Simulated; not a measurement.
Computed order of ionisation of flerovium. At each step one electron was removed from each of the four highest sub-shells of the ion before, moves of one valence electron (up to charge 6) and the configuration listed by NIST were tried, and the lowest configuration was kept. Code: a radial shooting solver on a logarithmic mesh with Libxc functionals. Model: scalar-relativistic Kohn-Sham, LDA (Slater exchange, Perdew-Wang correlation), spin-polarised, spherical densities, finite nucleus; Fermi nuclear charge, rms radius of each element as measured or else 0.836 A^(1/3) + 0.57 fm. Open shells are filled with parallel spins first.

species  lowest configuration found  margin to the next tried (eV)  IE (eV)
Fl           [Rn] 5f14 6d10 7s2 7p2                         11.452    6.695
Fl+          [Rn] 5f14 6d10 7s2 7p1                         12.618   13.038
Fl2+             [Rn] 5f14 6d10 7s2                         14.104   35.808
Fl3+             [Rn] 5f14 6d10 7s1                          3.538   46.747
Fl4+                 [Rn] 5f14 6d10                          4.023   63.166
Fl5+                  [Rn] 5f14 6d9                          5.274   77.367
Fl6+                  [Rn] 5f14 6d8                          6.540   92.087
Fl7+                  [Rn] 5f14 6d7                         65.348   107.25
Fl8+                  [Rn] 5f14 6d6                         66.701   122.79
Fl9+                  [Rn] 5f14 6d5                         68.131   143.05
Fl10+                 [Rn] 5f14 6d4                         65.218   159.86
Fl11+                 [Rn] 5f14 6d3                         67.138   177.01
Fl12+                 [Rn] 5f14 6d2                         69.162   194.46
Fl13+                 [Rn] 5f14 6d1                         71.310   212.14

Open shells are spherical and high-spin; term and fine-structure splittings are not resolved. Spin-orbit splitting is averaged out at the scalar-relativistic level.

Time and hardware: 15 timed runs behind this took 0.38 to 3.8 s of wall time each (median 0.4 s), on one thread (processor not recorded).
